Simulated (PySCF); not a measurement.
Ga2(mu-NH2)2(H)4 (Ga2H8N2), SMILES [GaH2][NH2].[NH2][GaH2] (of the two monomers; the molecule is their bridged dimer), neutral, multiplicity 1. Atoms are numbered in the order given.

```xyz
12

Ga     0.0000     0.0000     1.4814
Ga     0.0000     0.0000    -1.4814
N      0.0000    -1.3853     0.0000
H     -0.8193    -1.9981     0.0000
H      0.8193    -1.9981     0.0000
H      1.3968     0.0000     2.1963
H     -1.3968     0.0000     2.1963
N      0.0000     1.3853     0.0000
H     -0.8193     1.9981     0.0000
H      0.8193     1.9981     0.0000
H      1.3968     0.0000    -2.1963
H     -1.3968     0.0000    -2.1963
```
Charge 0, spin multiplicity 1.

The structure is a stationary point at TPSSh-D3(BJ)/def2-SVP. The isomer is the one that the SMILES or the coordinates give; other isomers of the formula were not compared.

All values below come from TDA-M06-2X/def2-SVPD in PySCF 2.14.0.

Vertical excitations. The molecule is in vacuum. State labels are in the subgroup D2h.

Computed UV-visible absorptions:
```csv
state,symmetry,energy (eV),λ (nm),f,main pairs
S1,B3g,6.76,183,0.000,HOMO→LUMO+1 93 %
S2,B1g,6.99,177,0.000,HOMO−1→LUMO+1 85 %
S3,Au,7.04,176,0.000,"HOMO−2→LUMO+1 84 %, HOMO−1→LUMO+4 13 %"
S4,B1u,7.07,175,0.045,HOMO→LUMO 90 %
S5,B2g,7.23,171,0.000,HOMO−2→LUMO 84 %
S6,B3u,7.27,171,0.195,HOMO−1→LUMO 89 %
S7,B2g,7.87,158,0.000,"HOMO−1→LUMO+2 55 %, HOMO−2→LUMO+3 31 %"
S8,B3u,7.93,156,0.012,"HOMO−2→LUMO+2 56 %, HOMO−1→LUMO+3 33 %"
S9,B1u,8.06,154,0.009,"HOMO→LUMO+3 66 %, HOMO−3→LUMO+1 19 %"
S10,Ag,8.07,154,0.000,HOMO→LUMO+2 93 %
T1,B3g,6.51,191,0,HOMO→LUMO+1 88 %
T2,B1g,6.68,186,0,"HOMO−1→LUMO+1 79 %, HOMO−2→LUMO+4 14 %"
T3,Au,6.71,185,0,"HOMO−2→LUMO+1 78 %, HOMO−1→LUMO+4 15 %"
T4,B1u,6.72,184,0,HOMO→LUMO 77 %
```
Triplets are in the Tamm–Dancoff approximation.
